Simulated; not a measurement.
Spin states of H2P (charge +1) ([PH2+]). Each multiplicity (1, 3) was relaxed separately, from its own r2SCANh/def2-TZVP geometry; that of the singlet:

```xyz
3

P     -0.0168     0.6293     0.0036
H     -1.0548    -0.3432    -0.0014
H      1.0716    -0.2862    -0.0022
```

Charge 1. Energies are electronic, without zero-point terms. Only these multiplicities were tried. The multiplicity alone is fixed; the spatial state is the one that the search reached.

Task: What spin state does frozen-core CCSD(T)/def2-TZVP (restricted for the singlet, unrestricted otherwise) prefer here?

Result: Singlet < triplet. The singlet lies lowest; the triplet follows 17.0 kcal/mol above it.

```
state    ΔE (kcal/mol)  <S²> of the reference  point group     bonding  Hessian
-------  -------------  ---------------------  -----------  ----------  -------
singlet            0.0                   0.00          C2v  same bonds  minimum
triplet           17.0                   2.01          C2v  same bonds  minimum
```

- singlet: Bonds (Å): P1–H2 1.424, P1–H3 1.424; angles (°): H2–P1–H3 92.8.
- triplet: Distances (Å): P1–H2 1.412, P1–H3 1.412; angles (°): H2–P1–H3 122.0.

singlet: The log notes that the restricted HF determinant, a minimum among restricted ones, is lowered by spin polarisation, as is common in HF with low-lying triplets, stretched bonds or diradicals.
